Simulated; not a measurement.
Predict a relaxed structure of 1-butyl-3-methylimidazolium iodide (C8H15IN2), charge 0, singlet, at PBE-D4/def2-SVP.


```xyz
26

C     1.362    2.036   -2.751
C     1.481    1.219   -1.465
C     1.069   -0.245   -1.642
C     1.184   -1.103   -0.385
N     0.354   -0.627    0.722
C     0.644   -0.788    2.070
C    -0.501   -0.515    2.774
N    -1.484   -0.185    1.850
C    -2.908   -0.078    2.111
C    -0.981   -0.380    0.599
H     2.001    1.618   -3.557
H     1.665    3.091   -2.597
H     0.318    2.040   -3.131
H     2.528    1.259   -1.087
H     0.861    1.684   -0.667
H     0.033   -0.319   -2.040
H     1.703   -0.725   -2.418
H     0.843   -2.143   -0.602
H     2.229   -1.129   -0.015
H     1.642   -1.072    2.416
H    -0.692   -0.510    3.850
H    -3.339    0.773    1.549
H    -3.072    0.083    3.191
H    -3.394   -1.022    1.773
H    -1.467   -0.035   -0.315
I    -2.079   -2.927   -0.234
```
 This is one stationary point.

In the def2 sets I takes a core potential; there is no spin–orbit coupling.

The PBE-D4/def2-SVP relaxation behind this (26 atoms in its input) needed 76 s (wall time) on 4 threads of Arm Neoverse V2. The command was `dft run in.yaml --threads 4 --pin off --events-out ev --progress --plain --max-ram 6963MiB`. The host was shared, and the program was a development build.
